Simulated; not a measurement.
Geometry optimisation, DFT PBE-D3(BJ), scalar-relativistic, plane waves, PAW.

Input:

```yaml
crystal:
  lattice:
    - [9.864, 0.0, 0.0]
    - [-4.932, 8.542475, 0.0]
    - [0.0, 0.0, 11.0]
  atoms:
    - { symbol: C, position: [0.0, 0.0, 0.0909091] }
    - { symbol: C, position: [0.1666667, 0.0833333, 0.0909091] }
    - { symbol: C, position: [0.0, 0.25, 0.0909091] }
    - { symbol: C, position: [0.1666667, 0.3333333, 0.0909091] }
    - { symbol: C, position: [0.0, 0.5, 0.0909091] }
    - { symbol: C, position: [0.1666667, 0.5833333, 0.0909091] }
    - { symbol: C, position: [0.0, 0.75, 0.0909091] }
    - { symbol: C, position: [0.1666667, 0.8333333, 0.0909091] }
    - { symbol: C, position: [0.25, 0.0, 0.0909091] }
    - { symbol: C, position: [0.4166667, 0.0833333, 0.0909091] }
    - { symbol: C, position: [0.25, 0.25, 0.0909091] }
    - { symbol: C, position: [0.4166667, 0.3333333, 0.0909091] }
    - { symbol: C, position: [0.25, 0.5, 0.0909091] }
    - { symbol: C, position: [0.4166667, 0.5833333, 0.0909091] }
    - { symbol: C, position: [0.25, 0.75, 0.0909091] }
    - { symbol: C, position: [0.4166667, 0.8333333, 0.0909091] }
    - { symbol: C, position: [0.5, 0.0, 0.0909091] }
    - { symbol: C, position: [0.6666667, 0.0833333, 0.0909091] }
    - { symbol: C, position: [0.5, 0.25, 0.0909091] }
    - { symbol: C, position: [0.6666667, 0.3333333, 0.0909091] }
    - { symbol: C, position: [0.5, 0.5, 0.0909091] }
    - { symbol: C, position: [0.6666667, 0.5833333, 0.0909091] }
    - { symbol: C, position: [0.5, 0.75, 0.0909091] }
    - { symbol: C, position: [0.6666667, 0.8333333, 0.0909091] }
    - { symbol: C, position: [0.75, 0.0, 0.0909091] }
    - { symbol: C, position: [0.9166667, 0.0833333, 0.0909091] }
    - { symbol: C, position: [0.75, 0.25, 0.0909091] }
    - { symbol: C, position: [0.9166667, 0.3333333, 0.0909091] }
    - { symbol: C, position: [0.75, 0.5, 0.0909091] }
    - { symbol: C, position: [0.9166667, 0.5833333, 0.0909091] }
    - { symbol: C, position: [0.75, 0.75, 0.0909091] }
    - { symbol: C, position: [0.9166667, 0.8333333, 0.0909091] }
    - { symbol: Ni, position: [0.8791765, 0.1962089, 0.2509091], spin: 1.0 }
magnetization:
  spin_polarized: true
basis:
  ecutwfc: 420.0
kpoints:
  mp_grid: { grid: [2, 2, 1] }
hamiltonian:
  xc: pbe
  dispersion: d3bj
scf:
  occupations: { method: gaussian, width: 0.02 }
  lower_state_search: "off"
relax:
  f_tol: 0.03
  max_steps: 60
  adjacent_minimum: "off"
output:
  write_density: true
  write_potential: true
  elf: true
  volumetric_format: npy
```

Command:

```bash
$ dft run input.yaml --threads 4 --pin off --max-ram 10240MiB --backend cpu --events-out ev --progress --plain --runs-dir out
```

Q: Where does it end, and by what steps?

A: The run converged. The force dipped under the threshold on the way, but the program's further checks kept it going. Limits of this set-up: slab without dipole correction. After 6 steps the energy has fallen by 0.194 eV; Ni33 moved furthest, 0.45 Å.

```csv
step,energy less start (eV),largest force component (eV/Å),accepted
0,0.0000,1.163,yes
1,-0.0700,0.905,yes
2,-0.0944,0.338,yes
3,-0.1702,0.238,yes
4,-0.1736,0.632,yes
5,-0.1937,0.012,yes
6,-0.1937,0.012,yes
```

```xyz
33
Lattice="9.8640 0.0000 0.0000 -4.9320 8.5425 0.0000 0.0000 0.0000 11.0000" Properties=species:S:1:pos:R:3
C 0.022 0.000 1.009
C 1.246 0.719 1.011
C -1.212 2.150 0.989
C 0.022 2.862 1.009
C -2.457 4.293 1.009
C -1.223 4.994 1.011
C -3.689 6.415 1.013
C -2.457 7.126 1.014
C 2.475 0.007 1.013
C 3.705 0.719 1.011
C 1.246 2.144 1.011
C 2.475 2.856 1.013
C 0.012 4.281 1.011
C 1.243 4.991 1.013
C -1.224 6.415 1.014
C 0.007 7.124 1.012
C 4.929 0.000 1.010
C 6.163 0.713 0.990
C 3.705 2.144 1.011
C 4.929 2.863 1.009
C 2.475 4.279 1.014
C 3.708 4.990 1.013
C 1.242 6.411 1.011
C 2.475 7.112 1.010
C 7.407 -0.006 0.990
C 8.652 0.713 0.989
C 6.163 2.150 0.990
C 7.407 2.868 0.989
C 4.939 4.281 1.011
C 6.173 4.994 1.011
C 3.709 6.411 1.011
C 4.944 7.124 1.011
Ni 7.405 1.430 2.528
```

Whether the end is a true minimum wasn't checked by a vibrational analysis.

Time of the run: 93 s on 4 threads of Intel(R) Xeon(R) 6975P-C (Granite Rapids), with other jobs on the host, peak memory 2.6 GiB.
